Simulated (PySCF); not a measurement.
F₃Sc, charge -2, singlet, geometry from GFN2-xTB of the parent state (such geometries of metal compounds can be far from the true shape) (the multiplicity is a formal guess) (in this run its highest filled SCF level lies above zero, so its values depend strongly on the basis, on diffuse functions most of all); HF/6-31G** (PySCF).

Input for PySCF:
```python
from pyscf import gto, scf

mol = gto.M(
    atom='''
Sc   -0.000000   -0.000000    0.000000
F    -1.557883   -0.965533    0.065918
F    -0.001039    1.695831   -0.698394
F     1.558922   -0.730298    0.632476
''',
    basis='6-31g**',
    charge=-2,
    spin=0,
    verbose=4,
)

mf = scf.RHF(mol)
mf.kernel()
```

It wrote (shortened):

```
PySCF version 2.14.0

[INPUT] verbose = 4
[INPUT] num. atoms = 4
[INPUT] num. electrons = 50
[INPUT] charge = -2
[INPUT] spin (= nelec alpha-beta = 2S) = 0
[INPUT] symmetry False subgroup None
[INPUT] Mole.unit = angstrom
[INPUT] Symbol           X                Y                Z      unit          X                Y                Z       unit  Magmom
[INPUT]  1 Sc     0.000000000000   0.000000000000   0.000000000000 AA    0.000000000000   0.000000000000   0.000000000000 Bohr   0.0
[INPUT]  2 F     -1.557883000000  -0.965533000000   0.065918000000 AA   -2.943972204116  -1.824592934230   0.124566966679 Bohr   0.0
[INPUT]  3 F     -0.001039000000   1.695831000000  -0.698394000000 AA   -0.001963425443   3.204656143547  -1.319773387039 Bohr   0.0
[INPUT]  4 F      1.558922000000  -0.730298000000   0.632476000000 AA    2.945935629559  -1.380063209318   1.195206420360 Bohr   0.0

nuclear repulsion = 204.0799460509
number of shells = 30
number of NR pGTOs = 178
number of NR cGTOs = 76
basis = 6-31g**
ecp = {}

******** <class 'pyscf.scf.hf.RHF'> ********
method = RHF
initial guess = minao
damping factor = 0
level_shift factor = 0
DIIS = <class 'pyscf.scf.diis.CDIIS'>
diis_start_cycle = 1
diis_space = 8
diis_damp = 0
SCF conv_tol = 1e-09
SCF conv_tol_grad = None
SCF max_cycles = 50
direct_scf = True
direct_scf_tol = 1e-13
Set gradient conv threshold to 3.16228e-05
Initial guess from minao.
init E= -1057.64183691994
  HOMO = -0.183848638295283  LUMO = -0.0380754256081244  gap/eV = 3.96669
cycle= 1 E= -1057.84242358841  delta_E= -0.201  |g|= 0.966  |ddm|= 1.74
  HOMO = 0.249859423037483  LUMO = 0.347598928982757  gap/eV = 2.65963
cycle= 2 E= -1058.01267908817  delta_E= -0.17  |g|= 0.594  |ddm|= 3.26
  HOMO = 0.21442607612184  LUMO = 0.328818674986239  gap/eV = 3.11278
cycle= 3 E= -1058.06688659722  delta_E= -0.0542  |g|= 0.0805  |ddm|= 0.661
  HOMO = 0.196246388137242  LUMO = 0.318104008352067  gap/eV = 3.31591
cycle= 4 E= -1058.07025453322  delta_E= -0.00337  |g|= 0.0341  |ddm|= 0.464
  HOMO = 0.1888996984169  LUMO = 0.311258185560535  gap/eV = 3.32954
cycle= 5 E= -1058.07168320083  delta_E= -0.00143  |g|= 0.00835  |ddm|= 0.636
  HOMO = 0.18994313944765  LUMO = 0.310006506903451  gap/eV = 3.26709
cycle= 6 E= -1058.07178403315  delta_E= -0.000101  |g|= 0.00259  |ddm|= 0.141
  HOMO = 0.189380280702112  LUMO = 0.309672612826631  gap/eV = 3.27332
cycle= 7 E= -1058.07179129657  delta_E= -7.26e-06  |g|= 0.000418  |ddm|= 0.019
  HOMO = 0.189356953055489  LUMO = 0.309652821176192  gap/eV = 3.27342
cycle= 8 E= -1058.07179151175  delta_E= -2.15e-07  |g|= 5.59e-05  |ddm|= 0.00283
  HOMO = 0.189355066029518  LUMO = 0.309645597309848  gap/eV = 3.27327
cycle= 9 E= -1058.07179151453  delta_E= -2.78e-09  |g|= 6.59e-06  |ddm|= 0.000436
  HOMO = 0.189353605900668  LUMO = 0.309644813168515  gap/eV = 3.27329
cycle= 10 E= -1058.07179151456  delta_E= -3.14e-11  |g|= 7.73e-07  |ddm|= 4.05e-05
  HOMO = 0.189353557444111  LUMO = 0.309644833668064  gap/eV = 3.27329
Extra cycle  E= -1058.07179151457  delta_E= -4.77e-12  |g|= 3.1e-07  |ddm|= 3.63e-06
converged SCF energy = -1058.07179151457
```
